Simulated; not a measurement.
Kinetic energies: the exact non-interacting value of the Kohn-Sham orbitals and orbital-free approximations, in hartree. Species: Tl2+ [Xe] 4f14 5d10 6s1; No [Rn] 5f14 7s2; Cm+ [Rn] 5f7 7s2; Pm28+ [Ar] 3d10 4s2 4p3; Xe3+ [Kr] 4d10 5s2 5p3. Method: non-relativistic Kohn-Sham, PBE, spin-polarised, spherical densities, point nucleus; computed with a radial shooting solver on a logarithmic mesh with Libxc functionals. Every spin shell is full or empty, so the densities are truly spherical. Functionals are evaluated on that one density, not self-consistently.

\begin{tabular}{lrrrrr}
functional & Tl2+ & No & Cm+ & Pm28+ & Xe3+ \\ \hline
exact & 18960.3 & 32788.6 & 28391.5 & 9264.15 & 7229.39 \\
Thomas-Fermi & 18089 & 31393 & 27160 & 8784.2 & 6854.2 \\
von Weizsacker & 6684.8 & 10692 & 9452.5 & 3792.4 & 2931.3 \\
TF + vW & 24773 & 42085 & 36612 & 12577 & 9785.5 \\
TF + vW/9 & 18831 & 32581 & 28210 & 9205.6 & 7179.9 \\
APBEK & 18969 & 32807 & 28409 & 9277.7 & 7236.9 \\
Perdew 92 & 18833 & 32583 & 28212 & 9206.4 & 7180.5 \\
Thakkar & 18812 & 32515 & 28160 & 9212.2 & 7185.2 \\
LKT & 21963 & 37553 & 32614 & 11020 & 8576.4 \\
DePristo-Kress & 18923 & 32725 & 28338 & 9257.6 & 7220.9 \\
Ernzerhof & 18871 & 32641 & 28264 & 9232.6 & 7199.1 \\
\end{tabular}

Timing: 5 timed runs behind this needed 0.12 to 0.25 s of wall time each (median 0.21 s), on one thread (processor not recorded).
